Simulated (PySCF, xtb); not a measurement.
B(H)2(OH)(NH3) (BH₆NO), SMILES BO.N (of its parts, which are bonded in the computed structure), neutral, multiplicity 1.

GFN2-xTB (xtb) at its own geometry gives an orbital gap of 8.73 eV and a dipole moment of 5.54 D.

Coordinates come from a PBE0-D3(BJ)/def2-TZVP optimisation.

**Question.** What does M06-2X/def2-TZVPD in PySCF give? (The exact figures need the calculation; the answer reports its results.)

**Answer.** gap 8.35 eV (levels -8.56 and -0.21 eV), dipole 4.84 D.
